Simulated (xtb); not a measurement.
xtb input (GFN1-xTB):

```bash
xtb mol.xyz --gfn 1 --sp --chrg 0 --uhf 0
```
mol.xyz:
```
3

Sn     0.00624545     0.00001533     0.04778301
H     -0.14809190    -1.26562731    -1.19522083
H     -0.16418077     1.26486076    -1.19392983
```

Output:

```
-----------------------------------------------------------
     |                   =====================                   |
     |                           x T B                           |
     |                   =====================                   |
     |                         S. Grimme                         |
     |          Mulliken Center for Theoretical Chemistry        |
     |                    University of Bonn                     |
      -----------------------------------------------------------

   xtb is free software: you can redistribute it and/or modify it under
   the terms of the GNU Lesser General Public License as published by
   the Free Software Foundation, either version 3 of the License, or
   (at your option) any later version.

   xtb is distributed in the hope that it will be useful,
   but WITHOUT ANY WARRANTY; without even the implied warranty of
   MERCHANTABILITY or FITNESS FOR A PARTICULAR PURPOSE.  See the
   GNU Lesser General Public License for more details.

   Cite this work as:
   * C. Bannwarth, E. Caldeweyher, S. Ehlert, A. Hansen, P. Pracht,
     J. Seibert, S. Spicher, S. Grimme, WIREs Comput. Mol. Sci., 2020, 11,
     e01493. DOI: 10.1002/wcms.1493

   for GFN2-xTB:
   * C. Bannwarth, S. Ehlert and S. Grimme., J. Chem. Theory Comput., 2019,
     15, 1652-1671. DOI: 10.1021/acs.jctc.8b01176
   for GFN1-xTB:
   * S. Grimme, C. Bannwarth, P. Shushkov, J. Chem. Theory Comput., 2017,
     13, 1989-2009. DOI: 10.1021/acs.jctc.7b00118
   for GFN0-xTB:
   * P. Pracht, E. Caldeweyher, S. Ehlert, S. Grimme, ChemRxiv, 2019, preprint.
     DOI: 10.26434/chemrxiv.8326202.v1
   for GFN-FF:
   * S. Spicher and S. Grimme, Angew. Chem. Int. Ed., 2020, 59, 15665-15673.
     DOI: 10.1002/anie.202004239

   for ALPB and GBSA implicit solvation:
   * S. Ehlert, M. Stahn, S. Spicher, S. Grimme, J. Chem. Theory Comput.,
     2021, 17, 4250-4261. DOI: 10.1021/acs.jctc.1c00471

   for ddCOSMO and CPCM-X implicit solvation:
   * M. Stahn, S. Ehlert, S. Grimme, J. Phys. Chem. A,
     2023, XX, XXXX-XXXX. DOI: 10.1021/acs.jpca.3c04382

   for DFT-D4:
   * E. Caldeweyher, C. Bannwarth and S. Grimme, J. Chem. Phys., 2017,
     147, 034112. DOI: 10.1063/1.4993215
   * E. Caldeweyher, S. Ehlert, A. Hansen, H. Neugebauer, S. Spicher,
     C. Bannwarth and S. Grimme, J. Chem. Phys., 2019, 150, 154122.
     DOI: 10.1063/1.5090222
   * E. Caldeweyher, J.-M. Mewes, S. Ehlert and S. Grimme, Phys. Chem. Chem. Phys.
     2020, 22, 8499-8512. DOI: 10.1039/D0CP00502A

   for sTDA-xTB:
   * S. Grimme and C. Bannwarth, J. Chem. Phys., 2016, 145, 054103.
     DOI: 10.1063/1.4959605

   in the mass-spec context:
   * V. Asgeirsson, C. Bauer and S. Grimme, Chem. Sci., 2017, 8, 4879.
     DOI: 10.1039/c7sc00601b
   * J. Koopman and S. Grimme, ACS Omega 2019, 4, 12, 15120-15133.
     DOI: 10.1021/acsomega.9b02011

   for metadynamics refer to:
   * S. Grimme, J. Chem. Theory Comput., 2019, 155, 2847-2862
     DOI: 10.1021/acs.jctc.9b00143

   for SPH calculations refer to:
   * S. Spicher and S. Grimme, J. Chem. Theory Comput., 2021, 17, 1701-1714
     DOI: 10.1021/acs.jctc.0c01306

   for ONIOM refer to:
   * C. Plett, A. Katbashev, S. Ehlert, S. Grimme, M. Bursch,
     Phys. Chem. Chem. Phys., 2023, 25, 17860-17868. DOI: 10.1039/D3CP02178E

   for DIPRO refer to:
   * J. Kohn, N. Gildemeister, S. Grimme, D. Fazzi, A. Hansen,
     J. Chem. Phys., 2023, just accepted.

   for PTB refer to:
   * S. Grimme, M. Mueller, A. Hansen, J. Chem. Phys., 2023, 158, 124111.
     DOI: 10.1063/5.0137838

   with help from (in alphabetical order)
   P. Atkinson, C. Bannwarth, F. Bohle, G. Brandenburg, E. Caldeweyher
   M. Checinski, S. Dohm, S. Ehlert, S. Ehrlich, I. Gerasimov, C. Hölzer
   A. Katbashev, J. Kohn, J. Koopman, C. Lavigne, S. Lehtola, F. März, M. Müller,
   F. Musil, H. Neugebauer, J. Pisarek, C. Plett, P. Pracht, F. Pultar,
   J. Seibert, P. Shushkov, S. Spicher, M. Stahn, M. Steiner, T. Strunk,
   J. Stückrath, T. Rose, and J. Unsleber

   ID    Z sym.   atoms
    1   50 Sn     1
    2    1 H      2, 3

           -------------------------------------------------
          |                Calculation Setup                |
           -------------------------------------------------

           -------------------------------------------------
          |                 G F N 1 - x T B                 |
           -------------------------------------------------

        Reference                      10.1021/acs.jctc.7b00118
      * Hamiltonian:
        H0-scaling (s, p, d)           1.850000    2.250000    2.000000
        zeta-weighting                 0.000000
      * Dispersion:
        s8                             2.400000
        a1                             0.630000
        a2                             5.000000
        s9                             0.000000
      * Repulsion:
        kExp                           1.500000
        rExp                           1.000000
      * Coulomb:
        alpha                          2.000000
        third order                    atomic
        anisotropic                    false
      * Halogen bond correction:
        rad-scale                      1.300000
        damping                        0.440000

          ...................................................
          :                      SETUP                      :
          :.................................................:
          :  # basis functions                  14          :
          :  # atomic orbitals                  13          :
          :  # shells                            7          :
          :  # electrons                         6          :
          :  # halogen bonds                     0          :
          :  max. iterations                   250          :
          :  Hamiltonian                  GFN1-xTB          :
          :  restarted?                      false          :
          :  GBSA solvation                  false          :
          :  PC potential                    false          :
          :  electronic temp.          300.0000000     K    :
          :  accuracy                    1.0000000          :
          :  -> integral cutoff          0.2500000E+02      :
          :  -> integral neglect         0.1000000E-07      :
          :  -> SCF convergence          0.1000000E-05 Eh   :
          :  -> wf. convergence          0.2000000E-04 e    :
          :  Broyden damping             0.4000000          :
          :  net charge                          0          :
          :  unpaired electrons                  0          :
          ...................................................

 iter      E             dE          RMSdq      gap      omega  full diag
   1     -3.5435022 -0.354350E+01  0.246E+00    3.76       0.0  T
   2     -3.5467066 -0.320434E-02  0.810E-01    3.49       1.0  T
   3     -3.5468664 -0.159842E-03  0.167E-01    3.40       1.0  T
   4     -3.5468688 -0.242808E-05  0.578E-03    3.41      10.0  T
   5     -3.5468689 -0.454002E-07  0.297E-04    3.41     194.2  T
   6     -3.5468689  0.717426E-11  0.672E-05    3.41     859.3  T
   7     -3.5468689 -0.756639E-11  0.259E-09    3.41  100000.0  T

   *** convergence criteria satisfied after 7 iterations ***

         #    Occupation            Energy/Eh            Energy/eV
      -------------------------------------------------------------
         1        2.0000           -0.9213455             -25.0711
         2        2.0000           -0.4477233             -12.1832
         3        2.0000           -0.4182246             -11.3805 (HOMO)
         4                         -0.2928023              -7.9676 (LUMO)
         5                         -0.1856313              -5.0513
         6                         -0.1392938              -3.7904
         7                         -0.0884280              -2.4062
         8                         -0.0884280              -2.4062
       ...                                ...                  ...
        13                          0.8441215              22.9697
      -------------------------------------------------------------
                  HL-Gap            0.1254224 Eh            3.4129 eV
             Fermi-level           -0.3555134 Eh           -9.6740 eV

 SCC (total)                   0 d,  0 h,  0 min,  0.004 sec
 SCC setup                      ...        0 min,  0.000 sec (  4.442%)
 Dispersion                     ...        0 min,  0.000 sec (  1.754%)
 classical contributions        ...        0 min,  0.000 sec (  1.124%)
 integral evaluation            ...        0 min,  0.001 sec ( 23.062%)
 iterations                     ...        0 min,  0.002 sec ( 42.200%)
 molecular gradient             ...        0 min,  0.001 sec ( 21.644%)
 printout                       ...        0 min,  0.000 sec (  5.349%)

         :::::::::::::::::::::::::::::::::::::::::::::::::::::
         ::                     SUMMARY                     ::
         :::::::::::::::::::::::::::::::::::::::::::::::::::::
         :: total energy              -3.543624811637 Eh    ::
         :: gradient norm              0.008071634822 Eh/a0 ::
         :: HOMO-LUMO gap              3.412916042733 eV    ::
         ::.................................................::
         :: SCC energy                -3.546868893614 Eh    ::
         :: -> electrostatic           0.003445487954 Eh    ::
         :: repulsion energy           0.003606069535 Eh    ::
         :: dispersion energy         -0.000361987558 Eh    ::
         :: halogen bond corr.         0.000000000000 Eh    ::
         :: add. restraining           0.000000000000 Eh    ::
         :: total charge              -0.000000000000 e     ::
         :::::::::::::::::::::::::::::::::::::::::::::::::::::

           -------------------------------------------------
          |                Property Printout                |
           -------------------------------------------------

    * Orbital Energies and Occupations

         #    Occupation            Energy/Eh            Energy/eV
      -------------------------------------------------------------
         1        2.0000           -0.9213455             -25.0711
         2        2.0000           -0.4477233             -12.1832
         3        2.0000           -0.4182246             -11.3805 (HOMO)
         4                         -0.2928023              -7.9676 (LUMO)
         5                         -0.1856313              -5.0513
         6                         -0.1392938              -3.7904
         7                         -0.0884280              -2.4062
         8                         -0.0884280              -2.4062
         9                         -0.0884280              -2.4062
        10                         -0.0462405              -1.2583
        11                         -0.0278513              -0.7579
        12                          0.3658395               9.9550
        13                          0.8441215              22.9697
      -------------------------------------------------------------
                  HL-Gap            0.1254224 Eh            3.4129 eV
             Fermi-level           -0.3555134 Eh           -9.6740 eV

  Mulliken/CM5 charges         n(s)   n(p)   n(d)
     1Sn    0.20563  0.12834   1.979  1.738  0.077
     2H    -0.10282 -0.06417   1.103  0.000  0.000
     3H    -0.10282 -0.06417   1.103  0.000  0.000

Wiberg/Mayer (AO) data.
largest (>0.10) Wiberg bond orders for each atom

 ---------------------------------------------------------------------------
     #   Z sym  total        # sym  WBO       # sym  WBO       # sym  WBO
 ---------------------------------------------------------------------------
     1  50 Sn   1.960 --     3 H    0.980     2 H    0.980
     2   1 H    0.989 --     1 Sn   0.980
Note: The following floating-point exceptions are signalling: IEEE_DENORMAL
normal termination of xtb
     3   1 H    0.989 --     1 Sn   0.980
 ---------------------------------------------------------------------------

Topologies differ in total number of bonds
Writing topology from bond orders to xtbtopo.mol

 dipole moment from electron density (au)
     X       Y       Z
   0.1388   0.0003   1.0617  total (Debye):    2.721

           -------------------------------------------------
          | TOTAL ENERGY               -3.543624811637 Eh   |
          | GRADIENT NORM               0.008071634822 Eh/α |
          | HOMO-LUMO GAP               3.412916042733 eV   |
           -------------------------------------------------

------------------------------------------------------------------------
------------------------------------------------------------------------
 total:
 SCF:
```
